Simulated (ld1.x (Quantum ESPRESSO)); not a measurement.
Building the PAW potential for B (Z = 5) (PBE, non-relativistic).

ld1.x (Quantum ESPRESSO) 7.5 was run on this input:

```
&input
   title='B', zed=5., rel=0, dft='PBE', iswitch=3,
   config='[He] 2s2 2p0 3d-2',
   nld=3, rlderiv=3.95, eminld=-3.0, emaxld=5.0, deld=0.02
 /
 &inputp
   pseudotype=3, lpaw=.true., tm=.true., lloc=-1, rcloc=1.45,
   nlcc=.true., rcore=1.80,
   which_augfun='BESSEL', rmatch_augfun=1.35,
   file_pseudopw='B.UPF', file_wfcaegen='ae.wfc', file_wfcncgen='nc.wfc', file_beta='beta', file_chi='chi', file_wfcusgen='us.wfc'
 /
6
2S  1  0   2.00   0.00  1.65  1.75  0.0
2S  1  0   0.00   0.55  1.65  1.75  0.0
2P  2  1   0.00   0.00  2.60  3.65  0.0
2P  2  1   0.00   2.40  2.60  3.65  0.0
3D  3  2  -2.00  -0.05  3.20  3.60  0.0
3D  3  2  -2.00   1.05  3.20  3.60  0.0
 &test
   configts(1)='2s2 2p0'
 /
```

Command:

```bash
ld1.x < B.in > B.out
```

Output (shortened: banner, matrices, multipoles, cross overlaps and the repeated all-electron block are left out):

```
[... start of the log left out ...]
     Computing logarithmic derivative in   3.94257
     Message from routine run_pseudo:
     Warning: convergence not achieved
     Computing logarithmic derivative in   3.94257
     Computing the partial wave expansion
     R is outside the sphere for l=    0 j= 0.00
     R is outside the sphere for l=    0 j= 0.00
     R is outside the sphere for l=    1 j= 0.00
     R is outside the sphere for l=    1 j= 0.00
     R is outside the sphere for l=    2 j= 0.00
     R is outside the sphere for l=    2 j= 0.00

     ---------------------- Testing the pseudopotential ----------------------

     B

     atomic number is  5.00   valence charge is  3.00
     dft = SLA  PW   PBX  PBC   lsd =0 sic =0 latt =0  beta=0.20 tr2=1.0E-14
     mesh =1059 r(mesh) = 101.04461 xmin = -7.00 dx = 0.01250

     n l     nl             e AE (Ry)        e PS (Ry)    De AE-PS (Ry)
     1 0     2S   1( 2.00)       -1.43362       -1.43362        0.00000
     2 1     2P   1( 0.00)       -0.98243       -0.98243        0.00000

     eps = 1.2E-05  iter =201

     Etot =     -48.587184 Ry,     -24.293592 Ha,    -661.062311 eV
     Etotps =   -10.361179 Ry,      -5.180590 Ha,    -140.971023 eV

     Ekin =       5.055692 Ry,       2.527846 Ha,      68.786196 eV
     Encl =     -10.368614 Ry,      -5.184307 Ha,    -141.072184 eV
     Ehrt =       2.036210 Ry,       1.018105 Ha,      27.704046 eV
     Ecxc =      -7.084467 Ry,      -3.542233 Ha,     -96.389080 eV
     (Ecc =      -0.000118 Ry,      -0.000059 Ha,      -0.001603 eV)

     ---------------------- End of pseudopotential test ----------------------
```

The run took about 1.2 s on one core of a shared server CPU.
